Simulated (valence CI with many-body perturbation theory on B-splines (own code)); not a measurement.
## Which ion has this spectrum?

A relativistic CI+MBPT calculation for an atom or ion with 81 electrons gives these levels (cm⁻¹):

```
   J  Parity       E     g
 9/2     odd     0.0  0.82
 3/2     odd   28426  0.80
 5/2     odd   47650  0.80
11/2     odd   78283  0.98
 9/2     odd   93891  1.00
 5/2     odd  103869  1.00
 3/2     odd  104522  1.27
13/2     odd  105050  1.00
 7/2     odd  106439  0.99
 7/2     odd  118730  1.07
15/2     odd  119530  1.02
 5/2     odd  126952  1.09
 1/2     odd  127523  0.23
 3/2     odd  127684  1.05
```

The energies are calculated, and their last digits are not significant.

Task: Which is it?
A. Nh32+
B. Mc34+
C. Og37+
D. Ts36+

Result: B. Mc34+, ground level (5f5/2^3) J=9/2.

The calculation behind this took 2.9 min on one thread of Intel Xeon at 2.3 GHz. The host was shared with other jobs.
